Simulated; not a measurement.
Trend from Tl+ to U+: ionisation energy by Delta-SCF between NIST ground configurations, and size. All-electron calculation, scalar-relativistic Kohn-Sham, BLYP, spin-unpolarised, spherical densities, finite nucleus; Fermi nuclear charge, rms radius of each element as measured or else 0.836 A^(1/3) + 0.57 fm. Program: a radial shooting solver on a logarithmic mesh with Libxc functionals.

species  configuration  configuration of the ion  IE (eV)  NIST (eV)       kind  -e(HOMO) (eV)  outermost  <r> outermost (bohr)  r at 0.001 e/bohr^3 (bohr)
Tl+               [Hg]        [Xe] 4f14 5d10 6s1   20.803     20.428       exp.    16.294 (6s)         6s                  2.40                        3.97
Pb+           [Hg] 6p1                      [Hg]   13.498     15.032       exp.     9.860 (6p)         6p                  3.03                        4.24
Bi+           [Hg] 6p2                  [Hg] 6p1   15.225     16.703       exp.    11.378 (6p)         6p                  2.81                        4.36
Po+           [Hg] 6p3                  [Hg] 6p2   16.911         19  semi-emp.    12.859 (6p)         6p                  2.63                        4.37
At+           [Hg] 6p4                  [Hg] 6p3   18.573      17.88  semi-emp.    14.321 (6p)         6p                  2.49                        4.34
Rn+           [Hg] 6p5                  [Hg] 6p4   20.220       19.0     theory    15.774 (6p)         6p                  2.36                        4.29
Fr+               [Rn]                  [Hg] 6p5   21.859         22  semi-emp.    17.224 (6p)         6p                  2.24                        4.22
Ra+           [Rn] 7s1                      [Rn]   10.208     10.147       exp.     7.701 (7s)         7s                  4.29                        4.77
Ac+           [Rn] 7s2                  [Rn] 7s1   11.878      11.75  semi-emp.     9.143 (7s)         7s                  3.94                        5.14
Th+       [Rn] 6d1 7s2              [Rn] 5f1 6d1   12.157       12.1       exp.     9.331 (6d)         7s                  3.73                        5.11
Pa+       [Rn] 5f2 7s2              [Rn] 5f2 6d1   13.132       11.9  semi-emp.     9.278 (5f)         7s                  3.76                        5.03
U+        [Rn] 5f3 7s2                  [Rn] 5f4   12.335       11.6       exp.     9.814 (7s)         7s                  3.70                        4.98

Reference values: NIST Atomic Spectra Database (exp. = measured, semi-emp. = semi-empirical, theory = theoretical value adopted there). Spin polarisation and multiplet splitting are left out, so open shells lie too high by an amount that depends on their filling. Spin-orbit splitting is averaged out at the scalar-relativistic level.

Beside tabulated values, note that spin-unpolarised runs miss the spin-polarisation part of the exchange energy of open shells, and scalar-relativistic runs lack spin-orbit coupling.

Time and hardware: 24 timed runs behind this needed 0.2 to 0.25 s of wall time each (median 0.21 s), on one thread (processor not recorded).
